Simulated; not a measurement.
The numbers below are computed, except where a source is named.
Er18+, configuration [Kr] 4d10 4f4. Level of theory: Dirac Kohn-Sham, PBEsol, spin-unpolarised, spherical densities, finite nucleus; open shells are shared between the two j in proportion to 2j + 1; Fermi nuclear charge, rms radius 5.2516 fm (a radial shooting solver on a logarithmic mesh with Libxc functionals).

Unscreened Slater integrals over Kohn-Sham orbitals (cm^-1). Large and small components are both included.

| integral | value |
|---|---|
| F0(4f7/2,4f7/2) | 354170 |
| F2(4f7/2,4f7/2) | 182170 |
| F4(4f7/2,4f7/2) | 117510 |
| F6(4f7/2,4f7/2) | 85527 |
| F0(4f7/2,4f5/2) | 355310 |
| F2(4f7/2,4f5/2) | 182630 |
| F4(4f7/2,4f5/2) | 117770 |
| G2(4f7/2,4f5/2) | 181970 |
| G4(4f7/2,4f5/2) | 117370 |
| G6(4f7/2,4f5/2) | 85420 |
| F0(4f7/2,4d5/2) | 355520 |
| F2(4f7/2,4d5/2) | 178620 |
| F4(4f7/2,4d5/2) | 116290 |
| G1(4f7/2,4d5/2) | 201870 |
| G3(4f7/2,4d5/2) | 132570 |
| G5(4f7/2,4d5/2) | 95455 |
| F0(4f7/2,4d3/2) | 358250 |
| F2(4f7/2,4d3/2) | 180170 |
| G3(4f7/2,4d3/2) | 133970 |
| G5(4f7/2,4d3/2) | 96352 |
| F0(4f5/2,4f5/2) | 356460 |
| F2(4f5/2,4f5/2) | 183100 |
| F4(4f5/2,4f5/2) | 118050 |
| F0(4f5/2,4d5/2) | 356640 |
| F2(4f5/2,4d5/2) | 178890 |
| F4(4f5/2,4d5/2) | 116370 |
| G1(4f5/2,4d5/2) | 201420 |
| G3(4f5/2,4d5/2) | 132310 |
| G5(4f5/2,4d5/2) | 95278 |
| F0(4f5/2,4d3/2) | 359410 |
| F2(4f5/2,4d3/2) | 180470 |
| G1(4f5/2,4d3/2) | 205030 |
| G3(4f5/2,4d3/2) | 134300 |
| F0(4d5/2,4d5/2) | 360900 |
| F2(4d5/2,4d5/2) | 184720 |
| F4(4d5/2,4d5/2) | 124660 |
| F0(4d5/2,4d3/2) | 363640 |
| F2(4d5/2,4d3/2) | 185900 |
| G2(4d5/2,4d3/2) | 185380 |
| G4(4d5/2,4d3/2) | 125110 |
| F0(4d3/2,4d3/2) | 366470 |
| F2(4d3/2,4d3/2) | 187220 |

The calculation behind this needed 0.13 s of wall time on one thread (processor not recorded).
